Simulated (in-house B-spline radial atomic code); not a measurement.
Ionisation energies along the 32-electron series, configuration 1s2 2s2 2p6 3s2 3p6 3d10 4s2 4p1/2(2), as differences of self-consistent energies. Dirac energy differences include first-order Breit, QED and recoil terms. NIST's values go from ground level to ground level; the uncertainty of those that are theory runs from under 0.1 % in few-electron ions to several per cent in heavy many-electron ones. Computed with a B-spline radial code for spherical atoms: Dirac-Hartree-Fock, jj configuration that fills j = l - 1/2 first, finite nuclei.

A number in brackets counts the electrons of a j subshell.

```tsv
ion	configuration after	ionisation energy (eV)	IE/(q+1)² (eV)	-ε less Coulomb ΔSCF (eV)	Breit and QED recoil part (eV)	tabulated value (eV)	tabulated kind	computed minus tabulated (eV)
Fr55+	[Ar] 3d10 4s2 4p1/2(1)	3556.0	1.1339	0.49519	-5.9814	3556	tabulated theory	0
Ra56+	[Ar] 3d10 4s2 4p1/2(1)	3682.0	1.1333	0.50072	-6.3084	3682	tabulated theory	0
Ac57+	[Ar] 3d10 4s2 4p1/2(1)	3810.7	1.1328	0.5064	-6.6499	3811	tabulated theory	0
Th58+	[Ar] 3d10 4s2 4p1/2(1)	?	?	?	?	?	tabulated theory	?
Pa59+	[Ar] 3d10 4s2 4p1/2(1)	4076.4	1.1323	0.51824	-7.3791	4077	tabulated theory	-1
U60+	[Ar] 3d10 4s2 4p1/2(1)	?	?	?	?	?	tabulated theory	?
Np61+	[Ar] 3d10 4s2 4p1/2(1)	4353.3	1.1325	0.53079	-8.1741	4353	tabulated theory	0
Pu62+	[Ar] 3d10 4s2 4p1/2(1)	4496.1	1.1328	0.53735	-8.5978	4496	tabulated theory	0
Am63+	[Ar] 3d10 4s2 4p1/2(1)	4641.9	1.1333	0.54412	-9.0404	4642	tabulated theory	0
Cm64+	[Ar] 3d10 4s2 4p1/2(1)	4790.7	1.1339	0.55111	-9.5027	4791	tabulated theory	0
Bk65+	[Ar] 3d10 4s2 4p1/2(1)	4942.7	1.1347	0.55832	-9.9852	4940	tabulated theory	3
Cf66+	[Ar] 3d10 4s2 4p1/2(1)	5097.7	1.1356	0.56578	-10.489	5100	tabulated theory	-2
Es67+	[Ar] 3d10 4s2 4p1/2(1)	5256.1	1.1367	0.57348	-11.015	5260	tabulated theory	-4
Fm68+	[Ar] 3d10 4s2 4p1/2(1)	?	?	?	?	?	tabulated theory	?
Md69+	[Ar] 3d10 4s2 4p1/2(1)	5582.7	1.1393	0.58971	-12.136	5580	tabulated theory	3
No70+	[Ar] 3d10 4s2 4p1/2(1)	5751.1	1.1409	0.59827	-12.735	5750	tabulated theory	1
Lr71+	[Ar] 3d10 4s2 4p1/2(1)	5923.1	1.1426	0.60714	-13.359	5920	tabulated theory	3
Rf72+	[Ar] 3d10 4s2 4p1/2(1)	6098.7	1.1444	0.61635	-14.011	6100	tabulated theory	-1
Db73+	[Ar] 3d10 4s2 4p1/2(1)	6278.1	1.1465	0.62591	-14.692	6280	tabulated theory	-2
Sg74+	[Ar] 3d10 4s2 4p1/2(1)	6461.2	1.1487	0.63585	-15.403	6460	tabulated theory	1
```

Task: Fill in the row of Th58+.

Result: ionisation energy (eV): 3942.2; IE/(q+1)² (eV): 1.1325; -ε less Coulomb ΔSCF (eV): 0.51223; Breit and QED recoil part (eV): -7.0065; tabulated value (eV): 3943; computed minus tabulated (eV): -1.

Task: Fill in the row of U60+.

Result: ionisation energy (eV): 4213.4; IE/(q+1)² (eV): 1.1323; -ε less Coulomb ΔSCF (eV): 0.52442; Breit and QED recoil part (eV): -7.7679; tabulated value (eV): 4214; computed minus tabulated (eV): -1.

Task: Fill in the row of Fm68+.

Result: ionisation energy (eV): 5417.7; IE/(q+1)² (eV): 1.1379; -ε less Coulomb ΔSCF (eV): 0.58146; Breit and QED recoil part (eV): -11.563; tabulated value (eV): 5420; computed minus tabulated (eV): -2.

Run times: 40 timed runs behind this took 0.28 to 0.98 s of wall time each (median 0.44 s), on one thread (processor not recorded).
